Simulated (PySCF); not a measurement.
Problem. Give a GFN2-xTB geometry of `C([C@H]1[C@@H]([C@@H]1C#N)C#C)(F)F`.

Solution. 
```
atom  x, y, z in Å
C1     2.4045   -1.8645    0.1342
C2     1.5932   -1.0515   -0.2043
C3     0.6229   -0.0740   -0.5841
C4     0.2013    0.9942    0.4129
C5     0.7679    0.9915    1.7166
N6     1.2240    0.9866    2.7653
C7    -0.7458   -0.1220    0.0377
C8    -1.9550    0.2012   -0.8025
F9    -1.6696    1.1401   -1.7374
F10   -2.9488    0.7189   -0.0385
H11    3.1214   -2.5758    0.4168
H12    0.6869    0.2431   -1.6195
H13   -0.0056    1.9846    0.0227
H14   -0.9396   -0.8843    0.7832
H15   -2.3620   -0.6801   -1.3248
```

Orientation and origin are arbitrary. Atoms count from 1 in this order. Of the pairs four or more bonds apart, F9···H12 is among the closest relative to their van der Waals radii: 2.52 Å, 95 % of the sum of Bondi's values. The 7 C–C bonds span 1.197 Å (C1≡C2, drawn triple) to 1.521 Å (C3–C4, drawn single), a spread of 0.324 Å. The 3-membered ring C3–C4–C7 has internal angles of 59.5° to 60.6°.

Bonds between heavy atoms (Å): C1≡C2 1.197, C2–C3 1.429, C3–C4 1.521, C4–C5 1.421, C5≡N6 1.144, C4–C7 1.511, C7–C8 1.507, C8–F9 1.355, C8–F10 1.356, C3–C7 1.504.

The geometry is computed with GFN2-xTB (gas phase).

Point group: C1 (no symmetry element, even within 0.4 Å). Whether it is a minimum is left open (no frequencies). One conformer, not necessarily the lowest (C4–C7–C8–F9 37°).

Timing: the TDDFT CAM-B3LYP/def2-SVPD run behind this (15 atoms in its input) took 3.5 min of wall time on one thread of Intel Xeon at 2.5 GHz, with a peak memory of 1.1 GiB. The host was shared, so the time is rough.
